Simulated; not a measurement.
Results of a calculation; reference values are marked as such.
Polarisability of the actinium ion Ac5+, [Hg] 6p4, at imaginary frequency. Code: a radial shooting solver on a logarithmic mesh with Libxc functionals. Model: scalar-relativistic Kohn-Sham, LB94 model potential, spin-polarised, spherical densities, finite nucleus; open shells are filled with parallel spins first (spin-orbit coupling, left out, can overturn this in heavy ions); Fermi nuclear charge, rms radius 5.6697 fm. Response by self-consistent Sternheimer equations with the Hartree and adiabatic LDA kernel, the relativistic mass of each level held fixed and spin-orbit coupling left out.

| w (hartree) | alpha1(iw) (bohr^3) |
|---|---|
| 0.00266 | 6.345 |
| 0.0143 | 6.344 |
| 0.0360 | 6.338 |
| 0.0697 | 6.320 |
| 0.118 | 6.275 |
| 0.186 | 6.176 |
| 0.280 | 5.975 |
| 0.413 | 5.602 |
| 0.605 | 4.968 |
| 0.892 | 4.034 |
| 1.35 | 2.910 |
| 2.12 | 1.836 |
| 3.59 | 0.9850 |
| 6.94 | 0.3963 |
| 17.5 | 0.09630 |

Static values: alpha1 = 6.345 bohr^3 (0.9402 angstrom^3; uncoupled 10.49). C6 = 38.87, triple-dipole C9 = 173.7 atomic units. One-pole (London) frequency 4 C6 / (3 alpha1^2) = 1.288 hartree, against 2.634 for minus the highest occupied eigenvalue.

The calculation behind this took 1.6 s on one thread (processor not recorded).
